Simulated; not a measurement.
Reaction (ligand exchange at the Al–I bond): `C[CH2][AlH][I]` + H₂Se → `C[CH2][AlH][SeH]` + HI

Program: an electronic-structure code. Geometries: PBE0-D4/def2-TZVP. ΔE: electronic, gas phase. CBS: MP2 limit from def2 TZ/QZ plus the TZ coupled-cluster correction, frozen cores. DFT in def2-TZVPP. B3LYP here is the variant with VWN-RPA as its local correlation; programs differ in this. def2 core potentials past Kr. For I, Se outer-core shells are correlated without core-valence functions, which leaves a few kJ/mol of doubt a bond. Scalar relativity is left out up to krypton. One conformer a species, not always the lowest.

`C[CH2][AlH][I]`:

```xyz
10

C    -0.166   -0.685   -1.123
C    -0.705   -0.085    0.172
Al    0.545    0.895    1.302
I     2.925    1.070    0.612
H     0.646   -1.391   -0.932
H    -0.943   -1.220   -1.677
H     0.238    0.084   -1.786
H    -1.539    0.599   -0.036
H    -1.147   -0.866    0.806
H     0.146    1.600    2.661
```

H₂Se:

```xyz
3

Se   -0.646    0.221    0.045
H     0.130   -0.478   -0.985
H     0.516    0.257    0.940
```

`C[CH2][AlH][SeH]`:

Cartesian coordinates in Å:
```
C -1.354 -0.086 0.012
C -0.099 -0.941 0.164
Al 1.630 -0.039 0.010
Se 1.760 2.245 -0.388
H -1.398 0.704 0.767
H -2.268 -0.679 0.114
H -1.394 0.402 -0.965
H -0.101 -1.455 1.134
H -0.097 -1.753 -0.575
H 3.024 -0.780 0.144
H 0.297 2.384 -0.416
```

HI:

```xyz
2

I    -0.591   -0.049    0.544
H     0.591    0.049   -0.544
```

(1) Is it downhill or uphill in electronic energy at CCSD(T)/CBS, and by how much? (An estimate is asked.)

(2) What do these levels give: PBE-D4, r2SCAN-D4, B3LYP-D4, ωB97X-V, ωB97M-V, PBE, r2SCAN, PBE0, HF/def2-TZVPP, CCSD/def2-TZVPP, CCSD(T)/def2-TZVPP, CCSD/CBS(def2)? (Best estimate.)

Largest T1 diagnostic among the species: 0.009.

## Answers

(1) The program gave: Uphill: ΔE = +33.7 kJ/mol.

(2) The calculation gave: PBE-D4 28.9, r2SCAN-D4 31.7, B3LYP-D4 31.0, ωB97X-V 33.4, ωB97M-V 33.1, PBE 29.6, r2SCAN 31.9, PBE0 32.5, HF/def2-TZVPP 40.7, CCSD/def2-TZVPP 31.4, CCSD(T)/def2-TZVPP 30.5, CCSD/CBS(def2) 34.6 kJ/mol.

In def2-TZVPP, CCSD(T) changes the Hartree–Fock value by −10.3 kJ/mol (the triples alone add −1.0 kJ/mol) and MP2 changes it by −5.8 kJ/mol.

Wall-clock times of runs on species here (2 to 11 atoms): PBE-D4/def2-TZVPP single point (4 runs), 0.4 to 3.1 s each; B97M-V/def2-TZVPP single point (3 runs), 0.9 to 5.5 s each; r2SCAN-D4/def2-TZVPP single point (4 runs), 0.8 to 6 s each; PBE0-D4/def2-TZVP vibrational analysis (3 runs), 3.6 s to 1.9 min each; wB97M-V/def2-TZVPP single point (4 runs), 1.2 to 13 s each; CCSD(T)/def2-TZVPP single point (4 runs), 0.8 s to 3 min each. They ran on 2 to 4 threads of AMD EPYC 7R13 or Arm Neoverse V1 (where recorded). Some hosts were shared with other jobs. The program was a development build.
